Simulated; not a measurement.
An input meant for Al(SMe2)Cl3 (C₂H₆AlCl₃S) (charge 0, singlet; atoms displaced at random, 0.15 Å in each coordinate; with a point charge).

```yaml
crystal:
  periodic: [false, false, false]
  atoms:
    - {symbol: Al, position_ang: [1.183528, 1.553177, -3.806440]}
    - {symbol: S, position_ang: [1.450109, 1.152246, 1.975267]}
    - {symbol: C, position_ang: [1.800127, -2.670053, 2.207019]}
    - {symbol: C, position_ang: [-3.629822, 1.138786, 1.644750]}
    - {symbol: H, position_ang: [0.846971, -3.909618, 0.543339]}
    - {symbol: H, position_ang: [2.018730, -2.843366, 4.558872]}
    - {symbol: H, position_ang: [5.031676, -2.365329, 1.295529]}
    - {symbol: H, position_ang: [-3.864422, -1.073655, 0.877030]}
    - {symbol: H, position_ang: [-4.021322, 0.696790, 4.715763]}
    - {symbol: H, position_ang: [-3.640789, 3.277047, 1.426079]}
    - {symbol: Cl, position_ang: [5.705349, 1.031331, -4.884573]}
    - {symbol: Cl, position_ang: [-1.729482, 6.093150, -4.723587]}
    - {symbol: Cl, position_ang: [-1.214248, -2.472709, -5.214190]}
basis:
  gaussian: {orbitals: STO-3G, fitting: {mean_field: def2-universal-jkfit}, final_grid: {core_spheres: 8, valence_spheres: 7, degree: 23}, point_charges: [{charge: 2.00, position_ang: [5.986, -0.350, 0.842]}]}
hamiltonian: {xc: {name: CAM-B3LYP}, dispersion: d3bj}
output: {forces: true}
```

```sh
$ dft run in.yaml --threads 2 --pin off --events-out ev --progress --plain --max-ram 32768MiB --backend cpu
```

Shortened log:

```
Functional definition: CAM-B3LYP
898 factors; integrals over basis functions are off by at most 9.1e-3 eV
898 factors; integrals over basis functions are off by at most 1.4e-6 eV
mean field evaluation 1: about -56375.1665 eV, gradient 3.6e1 eV
mean field evaluation 2: about -55860.0249 eV, gradient 6.8e1 eV
mean field evaluation 4: about -55879.8998 eV, gradient 3.0e1 eV
mean field evaluation 8: about -56454.2374 eV, gradient 1.9e1 eV
mean field evaluation 16: about -56474.9145 eV, gradient 3.1e0 eV
mean field evaluation 32: about -56475.6837 eV, gradient 3.6e0 eV
mean field evaluation 64: about -56473.2836 eV, gradient 1.6e1 eV
mean field evaluation 96: about -56475.7837 eV, gradient 1.3e0 eV
mean field evaluation 128: about -56475.8049 eV, gradient 3.4e-1 eV
mean field evaluation 160: about -56473.2799 eV, gradient 1.6e1 eV
mean field evaluation 192: about -56475.8159 eV, gradient 8.2e-3 eV
mean field evaluation 224: about -56475.6878 eV, gradient 3.2e0 eV
mean field -56475.81680665 eV, -2075.4479869609 hartree, gradient 3.2e-9 eV, S^2 0.000000; 12 other end points of the search recorded, 0 dependent functions left out
reference -56475.81710347 eV, -2075.4479978690 hartree; 49, 49 occupied and 12, 12 virtual orbitals, 898 factors
Total energy: -56475.93974872 eV, -2075.4525049986 hartree
Atom 0 at     1.183528     1.553177    -3.806440 Å, force    -0.112662     0.003965    -0.512371 eV/Å
Atom 1 at     1.450109     1.152246     1.975267 Å, force     0.071403    -0.126573    -0.039902 eV/Å
Atom 2 at     1.800127    -2.670053     2.207019 Å, force    -0.814983    -1.588622     0.324750 eV/Å
Atom 3 at    -3.629822     1.138786     1.644750 Å, force    -0.442260     1.075680     0.619678 eV/Å
Atom 4 at     0.846971    -3.909618     0.543339 Å, force     1.535470     1.834987     3.214224 eV/Å
Atom 5 at     2.018730    -2.843366     4.558872 Å, force    -0.545466    -0.138232    -3.596948 eV/Å
Atom 6 at     5.031676    -2.365329     1.295529 Å, force     0.960122     2.728476    -0.571986 eV/Å
Atom 7 at    -3.864422    -1.073655     0.877030 Å, force     0.244696     2.912576     0.462402 eV/Å
Atom 8 at    -4.021322     0.696790     4.715763 Å, force     0.134503     0.139169    -0.920676 eV/Å
Atom 9 at    -3.640789     3.277047     1.426079 Å, force    -0.041894    -4.118925    -0.136317 eV/Å
Atom 10 at     5.705349     1.031331    -4.884573 Å, force    -0.302328    -0.031001     0.395126 eV/Å
Atom 11 at    -1.729482     6.093150    -4.723587 Å, force     0.086016    -0.161541     0.075711 eV/Å
Atom 12 at    -1.214248    -2.472709    -5.214190 Å, force     0.144985     0.204834     0.129326 eV/Å
Dipole moment:    -5.251696     1.969166     1.468934 e Å
```

In this input the geometry is stretched to more than twice its size. The calculation finished and met its thresholds. The result belongs to that input, not to the species as meant.

Cost: the run behind this (13 atoms in its input) took 70 s of wall time on 2 threads of AMD EPYC 7R13. The host was shared, so the time is rough. The program was a development build.
